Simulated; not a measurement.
Cs I, 55 electrons, occupied as [Xe] 6p1 (not the ground configuration).

All-electron calculation, Dirac Kohn-Sham, BLYP, spin-unpolarised, spherical densities, finite nucleus; open shells fill j = l - 1/2 first; Fermi nuclear charge, rms radius 4.8041 fm. Program: a radial shooting solver on a logarithmic mesh with Libxc functionals.

Energy parts (eV):
| part | energy |
|---|---|
| total | -211993.80 |
| kinetic | 225749.23 |
| electron-nucleus | -515409.20 |
| Hartree | 82927.23 |
| exchange-correlation | -5261.06 |

Orbitals (lengths in bohr, moments of r in powers of bohr; <r^-3> diverges for s and p1/2; r(90%) holds 90 % of the orbital's charge):
orbital  occ.  eigenvalue (eV)  <r^-3>  r(90%)   <1/r>      <r^2>
1s1/2       2        -35774.48       -  0.0470   59.40  0.0009250
2s1/2       2        -5610.430       -   0.173   13.92    0.01477
2p1/2       2        -5278.803       -   0.154   13.90    0.01088
2p3/2       4        -4926.380    5926   0.162   12.73    0.01216
3s1/2       2        -1166.883       -   0.439   4.988     0.1021
3p1/2       2        -1028.279       -   0.434   4.900    0.09689
3p3/2       4        -960.7606    1162   0.451   4.610     0.1048
3d3/2       4        -716.9984   188.0   0.426   4.470    0.08711
3d5/2       6        -702.6614   172.7   0.431   4.396    0.08937
4s1/2       2        -220.8121       -    1.00   2.035     0.5451
4p1/2       2        -171.0771       -    1.05   1.928     0.5914
4p3/2       4        -157.2743   238.1    1.09   1.834     0.6374
4d3/2       4         -76.4059   30.63    1.26   1.599     0.8046
4d5/2       6         -74.1177   27.88    1.27   1.575     0.8249
5s1/2       2         -27.6389       -    2.52  0.7590      3.410
5p1/2       2         -15.5363       -    2.99  0.6480      4.653
5p3/2       4         -13.8855   28.10    3.14  0.6143      5.123
5d3/2       0          -0.9891  0.7328    8.67  0.2733      32.68
5d5/2       0          -0.9370  0.6341    8.95  0.2647      34.80
6s1/2       0          -2.6262       -    8.07  0.2328      33.41
6p1/2       1          -1.1581       -    11.3  0.1651      64.74
6p3/2       0          -1.0737   1.448    11.7  0.1579      70.27

The highest occupied level is 6p1/2 at -1.158 eV. The configuration is held as typed, so some empty levels lie below it. The electron density at the nucleus is 2.963e+05 e/bohr^3. Summed over all electrons, <r^2> = 116.1 bohr^2, which gives a Langevin (diamagnetic) susceptibility term of -92 x 10^-6 cm^3/mol. The density falls to 0.001 e/bohr^3 at r = 4.31 bohr.

Timing: the calculation behind this took 0.2 s of wall time on one thread (processor not recorded).
